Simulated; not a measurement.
The numbers below are computed, except where a source is named.
Initial-state core-level shifts of the uranium ion U2+ when its valence configuration changes from [Rn] 5f4. Code: a radial shooting solver on a logarithmic mesh with Libxc functionals. Model: Dirac Kohn-Sham, PBE, spin-unpolarised, spherical densities, point nucleus; open shells fill j = l - 1/2 first. Shifts are changes of the shell-averaged eigenvalues in eV (positive: less bound).

valence              1s       4s       4p       5p
5f3.5 7s0.5      -2.672   -2.921   -2.918   -2.864
5f3 6d1          -3.930   -4.423   -4.416   -4.288
5f2.5 7s0.5 7p1  -9.652  -10.486  -10.473  -10.222
5f3 7p1          -6.505   -7.033   -7.026   -6.887
5f2.5 7s1.5      -8.752   -9.582   -9.569   -9.324
5f2 6d2          -8.369   -9.442   -9.422   -9.077
5f3 7s1          -5.600   -6.127   -6.120   -5.985

Cost: 8 timed runs behind this took 0.28 to 0.32 s of wall time each (median 0.3 s), on one thread (processor not recorded).
